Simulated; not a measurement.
Molecular dynamics of H$_{8}$SeSiSn

input.yaml

```yaml
crystal:
  periodic: [false, false, false]
  atoms:
    - { symbol: Sn, position_ang: [-1.306401, -0.690737, 0.091599] }
    - { symbol: Si, position_ang: [0.881829, 1.015712, -0.907715] }
    - { symbol: H, position_ang: [-1.221194, -2.085459, -0.914792] }
    - { symbol: H, position_ang: [-2.272849, -0.866204, 1.520328] }
    - { symbol: H, position_ang: [-2.036571, 0.659603, -0.761891] }
    - { symbol: H, position_ang: [0.937903, -0.352899, 0.323402] }
    - { symbol: Se, position_ang: [1.038367, -1.558687, 1.697946] }
    - { symbol: H, position_ang: [0.381716, 2.326772, -0.355619] }
    - { symbol: H, position_ang: [0.384322, 0.862745, -2.324012] }
    - { symbol: H, position_ang: [2.391669, 1.077061, -0.955894] }
    - { symbol: H, position_ang: [0.82121, -0.387906, 2.586648] }
basis:
  gaussian: { orbitals: def2-SVP }
hamiltonian:
  xc: pbe
  dispersion: d4
md:
  timestep: 0.5
  n_steps: 200
  ensemble: nve
  temperature: 100.0
  initial_velocities: maxwell_boltzmann
  seed: 3466
```

Command:

```bash
$ dft run input.yaml --threads 2 --pin off --max-ram 3072MiB --backend cpu --events-out ev --progress --plain --runs-dir out
```

It starts at the highest image of a converged band. Of that band: Neighbouring images differ by up to 1.7 eV, so the band resolves the path poorly. A vibrational analysis at the climbing image gives one clearly imaginary mode, 1015i cm⁻¹: a first-order saddle point.

Output, in part (step lines, the closing report, with atoms numbered from 0):

```
md step     0: t =     0.00 fs  T =   100.0 K  F+E_penalty+E_count = -79161.53794608 eV  E_kin = 0.116334 eV  conserved = -79161.42161208 eV  (26 SCF iters)
md step     1: t =     0.50 fs  T =    99.1 K  F+E_penalty+E_count = -79161.53689075 eV  E_kin = 0.115286 eV  conserved = -79161.42160446 eV  (30 SCF iters)
md step     2: t =     1.00 fs  T =    96.6 K  F+E_penalty+E_count = -79161.53392810 eV  E_kin = 0.112342 eV  conserved = -79161.42158609 eV  (30 SCF iters)
md step     3: t =     1.50 fs  T =    92.7 K  F+E_penalty+E_count = -79161.52934812 eV  E_kin = 0.107790 eV  conserved = -79161.42155825 eV  (30 SCF iters)
md step     4: t =     2.00 fs  T =    87.7 K  F+E_penalty+E_count = -79161.52359070 eV  E_kin = 0.102066 eV  conserved = -79161.42152454 eV  (30 SCF iters)
md step     5: t =     2.50 fs  T =    82.3 K  F+E_penalty+E_count = -79161.51718835 eV  E_kin = 0.095699 eV  conserved = -79161.42148934 eV  (30 SCF iters)
md step     6: t =     3.00 fs  T =    76.7 K  F+E_penalty+E_count = -79161.51069750 eV  E_kin = 0.089241 eV  conserved = -79161.42145692 eV  (30 SCF iters)
md step     7: t =     3.50 fs  T =    71.5 K  F+E_penalty+E_count = -79161.50462890 eV  E_kin = 0.083197 eV  conserved = -79161.42143158 eV  (30 SCF iters)
[... lines left out ...]
Total energy: -79162.91037759 eV, -2909.1832978287 hartree
Atom 0 at    -1.431763    -0.518811    -0.127647 Å, force    -1.378805    -0.568916    -0.327740 eV/Å
Atom 1 at     0.376824     0.965387    -1.024476 Å, force     0.615431     0.381602     0.376265 eV/Å
Atom 2 at    -1.363518    -2.229218    -0.350614 Å, force     0.174473    -0.018402     0.030275 eV/Å
Atom 3 at    -1.924976    -0.209543     1.500546 Å, force     0.133643     0.074559    -0.044103 eV/Å
Atom 4 at    -2.855970    -0.090791    -1.141590 Å, force     0.435900    -0.068864     0.362667 eV/Å
Atom 5 at     1.162714    -2.579931     3.263028 Å, force     0.030367     0.303129    -0.337498 eV/Å
Atom 6 at     1.412364    -1.762133     2.023099 Å, force    -0.042536    -0.561995     0.035754 eV/Å
Atom 7 at     0.711903     1.781990     0.202775 Å, force     0.025403     0.218985    -0.176664 eV/Å
Atom 8 at    -0.262233     1.813615    -2.079870 Å, force     0.083194     0.118753    -0.081270 eV/Å
Atom 9 at     1.699733     0.415369    -1.488113 Å, force    -0.150374    -0.168489    -0.102251 eV/Å
Atom 10 at     1.752139    -0.574222     2.811463 Å, force     0.073304     0.289638     0.264566 eV/Å
Dipole moment:     0.241921    -0.007804     0.272935 e Å
```

The steps, from the saved trajectory:

```tsv
time (fs)	T (K)	potential energy less start (eV)	conserved less start (meV/atom)
0.0	100	0.000	0.00
3.0	77	0.027	0.01
6.0	58	0.049	0.01
9.0	54	0.054	0.01
12.0	48	0.061	0.02
15.0	86	0.016	0.02
18.0	171	-0.083	0.00
21.0	206	-0.124	-0.01
24.0	245	-0.169	0.03
27.0	395	-0.344	-0.04
30.0	441	-0.397	0.03
33.0	619	-0.603	0.00
36.0	811	-0.827	-0.04
39.0	906	-0.937	0.00
42.0	982	-1.026	-0.04
45.0	946	-0.984	0.02
48.0	1026	-1.077	-0.03
51.0	1037	-1.090	0.00
54.0	1048	-1.103	-0.02
57.0	1021	-1.071	-0.02
60.0	942	-0.980	0.03
63.0	1024	-1.076	-0.04
66.0	1003	-1.051	0.00
69.0	990	-1.036	-0.02
72.0	940	-0.978	-0.02
75.0	846	-0.868	0.03
78.0	895	-0.925	-0.03
81.0	860	-0.883	0.01
84.0	886	-0.915	-0.02
87.0	908	-0.939	0.00
90.0	960	-1.001	0.02
93.0	1130	-1.199	-0.05
96.0	1164	-1.237	0.04
99.0	1273	-1.365	-0.07
```

The run went to its last step. The conserved energy stayed within 0.068 meV per atom of its start (net change -0.061 meV per atom), so the integration is sound. The system heated up, since it started high on the potential surface and ran downhill. A run of 0.1 ps of so small a system gives no equilibrium averages. The orbitals stay closed-shell, which can raise the energy where a bond breaks towards radicals; this wasn't checked here.

The step under study would form Sn1–Se7, Si2–H6 and break Sn1–Si2, H6–Se7. These pairs go: Sn1–Se7 2.97 → 3.78 Å, Si2–H6 1.84 → 5.62 Å, Sn1–Si2 2.95 → 2.51 Å, H6–Se7 1.83 → 1.51 Å. In the last frame they stand as before the step (other bonds may differ from the relaxed reactants and products). It ends as H2Se + H6SiSn. Pairs count as bonded within 1.25 times the sum of covalent radii (0.12 Å more for H–H).

Last frame:

```xyz
11
Properties=species:S:1:pos:R:3
Sn -1.432 -0.519 -0.128
Si 0.377 0.965 -1.024
H -1.363 -2.229 -0.351
H -1.925 -0.209 1.500
H -2.856 -0.091 -1.142
H 1.163 -2.580 3.263
Se 1.412 -1.762 2.023
H 0.712 1.782 0.203
H -0.262 1.814 -2.080
H 1.700 0.415 -1.488
H 1.752 -0.574 2.812
```

The run took 7.8 min on 2 threads of Arm Neoverse V1 (shared host), peak memory 0.16 GiB.
